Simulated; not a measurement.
All-electron atom: Cd III in [Kr] 4d8 5p2 (not the ground configuration).

Calculated with a radial shooting solver on a logarithmic mesh with Libxc functionals: scalar-relativistic Kohn-Sham, exchange-only r2SCAN, spin-polarised, spherical densities, finite nucleus; open shells are filled with parallel spins first (spin-orbit coupling, left out, can overturn this in heavy ions); meta-GGA in the generalised Kohn-Sham scheme; Fermi nuclear charge, rms radius 4.6087 fm.

Energy parts (eV):
total: -152125.929
kinetic: 158365.930
electron-nucleus: -366472.895
Hartree: 60095.538
exchange: -4114.502

Orbitals (lengths in bohr, moments of r in powers of bohr; r(max) is where P^2 peaks):
orbital  occ.  eigenvalue (eV)   r(max)
1s up       1        -26610.09  0.01968
1s down     1        -26610.02  0.01968
2s up       1        -3994.262   0.1112
2s down     1        -3993.572   0.1112
2p up       3        -3584.288  0.08901
2p down     3        -3583.732  0.08901
3s up       1        -777.5061   0.3233
3s down     1        -777.2778   0.3233
3p up       3        -641.8530   0.3167
3p down     3        -641.5319   0.3168
3d up       5        -430.1386   0.2663
3d down     5        -429.5407   0.2664
4s up       1        -142.0571   0.7959
4s down     1        -139.3510   0.7950
4p up       3        -101.5153   0.8432
4p down     3         -98.7481   0.8423
4d up       5         -42.3212   0.9577
4d down     3         -39.3701   0.9571
5p up       2         -18.9020    2.425
5p down     0         -14.4792    2.434

The highest occupied level is 5p up at -18.902 eV. Spin moment in Bohr magnetons: 4. The density falls to 0.001 e/bohr^3 at r = 4.19 bohr. The electron density at the nucleus is 1.636e+05 e/bohr^3 (large components only). Summed over all electrons, <r^2> = 40.32 bohr^2, which gives a Langevin (diamagnetic) susceptibility term of -31.9 x 10^-6 cm^3/mol.

The run behind this took 0.17 s of wall time on one thread (processor not recorded).
